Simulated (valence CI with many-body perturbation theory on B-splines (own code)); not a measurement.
## Run record, Fr65+

Calculated by configuration interaction combined with many-body perturbation theory (CI+MBPT): four valence electrons over a frozen Dirac-Fock core [Ar], a basis of 6 s, 6 p, 5 d, 5 f, 1 g functions for each j, with the one-electron correlation potential Σ1 (screened to all orders), the two-electron term Σ2, the three-electron term Σ3, Breit, model QED; selected single and double excitations, second order for the rest, scaled by the run's own slope (own B-spline code, finite nucleus).

Command, and the settings that its task file holds:

```sh
python run_cv.py task.json out
```

```
atom Fr  Z=87  mass_number=223  rms_radius_fm=5.6951
core [Ar]
valence 3d4
avg = 1
basis = S
breit = 1
cap = 10000
capref = 1200
cscale = 1
de = 0.0
dress = 0
ecut = 264.5
eps = 2e-08
extrap = 1
h = 0.27
hh = 1
l2 = 3
lcore = 6
maxit = 60
n2 = 5
natural = 1
nlev = 21
nno = [3, 3, 3, 3, 1]
nroot = 26
nsp = [3, 3, 2, 2, 0]
pt2 = 1
qed = 1
rpa = 1
s1 = 1
s2 = 1
s3 = 1
screen = 1
tol = 2e-05
whole = 1
```

It took 8.4 s on 1 thread of Intel(R) Xeon(R) 6975P-C (Granite Rapids), with other jobs on the host.

Log. The first blocks belong to the next ion, which gives the ionisation energy. Fields: 2J, parity (1 odd), roots, reference size, generating configurations, candidates as configurations/state functions, variational space P, stored matrix elements, Davidson steps; e2 is the range of second-order energies in hartree. The first line gives the box (bohr), its intervals, the orbitals and the steps of their self-consistent field. Window is the range of levels sought, series limit the energy at which the first omitted orbital would enter, core excitation an estimate of the first excitation out of the core, left out the lowest levels not solved, and shifts from estimates the range by which levels moved from their first estimate, all in cm⁻¹.

```
rmax 1.7 intervals 55 orbitals 40 references ['3d4', '3d3 4s', '3d3 4p'] scf 3 t 0.4
2J=3 par=0 roots 2 ref 27 generators 3 cand 795/1922 P 422/999 nnz 0 it 0
2J=3 par=0 roots 2 ref 27 generators 3 cand 389/950 P 704/1765 nnz 0 it 5
   second order: generators 4 cand 107/184 e2 -0.00000 -0.00000
reference levels 556, estimated 19, window 2422034 1/cm; series limit 40024029, core excitation 3027542
2J=0 par=0 roots 3 ref 17 generators 4 cand 290/465 P 1009/1845 nnz 0 it 3
2J=0 par=0 roots 3 ref 17 generators 4 cand 149/223 P 1075/1968 nnz 0 it 3
   second order: generators 7 cand 1575/3926 e2 -0.00001 -0.00000
2J=2 par=0 roots 2 ref 36 generators 3 cand 675/2872 P 749/3543 nnz 3.3e+06 it 4
2J=2 par=0 roots 2 ref 36 generators 3 cand 453/1863 P 1040/4922 nnz 5.6e+06 it 4
   second order: generators 3 cand 162/484 e2 -0.00000 -0.00000
2J=8 par=0 roots 3 ref 42 generators 3 cand 832/5051 P 533/3543 nnz 3.5e+06 it 4
2J=8 par=0 roots 3 ref 42 generators 4 cand 650/4039 P 1094/7078 nnz 1.2e+07 it 4
   second order: generators 4 cand 89/504 e2 -0.00000 -0.00000
2J=4 par=0 roots 3 ref 51 generators 3 cand 865/5227 P 538/3556 nnz 3.4e+06 it 4
2J=4 par=0 roots 3 ref 51 generators 4 cand 696/4211 P 1131/7272 nnz 1.2e+07 it 4
   second order: generators 4 cand 103/495 e2 -0.00000 -0.00000
2J=6 par=0 roots 3 ref 49 generators 3 cand 878/5713 P 480/3562 nnz 3.7e+06 it 4
2J=6 par=0 roots 3 ref 49 generators 3 cand 724/4696 P 1038/7534 nnz 1.3e+07 it 5
   second order: generators 3 cand 166/724 e2 -0.00000 -0.00000
2J=10 par=0 roots 1 ref 25 generators 1 cand 703/3306 P 571/3526 nnz 3.6e+06 it 4
2J=10 par=0 roots 1 ref 25 generators 2 cand 512/2302 P 806/4986 nnz 6.4e+06 it 4
   second order: generators 2 cand 277/842 e2 -0.00000 -0.00000
2J=12 par=0 roots 1 ref 14 generators 2 cand 414/1692 P 713/3094 nnz 2.5e+06 it 3
2J=12 par=0 roots 1 ref 14 generators 2 cand 222/906 P 817/3596 nnz 3.3e+06 it 4
   second order: generators 2 cand 118/404 e2 -0.00000 -0.00000
left out: unestimated 3705534, estimated 2750834, shifts from estimates -102 to 0
operators 0.7
```

The Davidson iterations converged. The settings are bad on purpose, so the numbers may not be properties of the ion.

No measured spectrum was set against this ion. As an estimate, large intervals hold to a few tenths of a per cent, small ones and those within an open d or f shell to about a per cent. The list stops below the first excitations out of the core. Only levels of the ground parity were solved; by the run's estimate the other parity begins above the list, which can be wrong where configurations are misplaced.

| Quantity | Value |
| --- | --- |
| Valence energy | -1140.954 hartree |
| Ionisation energy | 7502.2 eV (NIST: 7500 ± 30 eV (theoretical)) |
| Reference configurations for the orbitals | 3d4, 3d3 4s, 3d3 4p |
| Radial orbitals | 40 |
| Box radius | 1.736 bohr |
| Largest variational space | 7534 |
| Lowest levels | (3d3/2^4) J=0 0, (3d3/2^3 3d5/2) J=1 1174000, (3d3/2^3 3d5/2) J=4 1284500, (3d3/2^3 3d5/2) J=2 1331800, (3d3/2^3 3d5/2) J=3 1361700 cm⁻¹ |

Levels are named by their leading jj configuration (3d3/2^4 stands for four electrons in 3d with j = 3/2), which in mixed levels can hold well under half, so a name can repeat and another be missing.
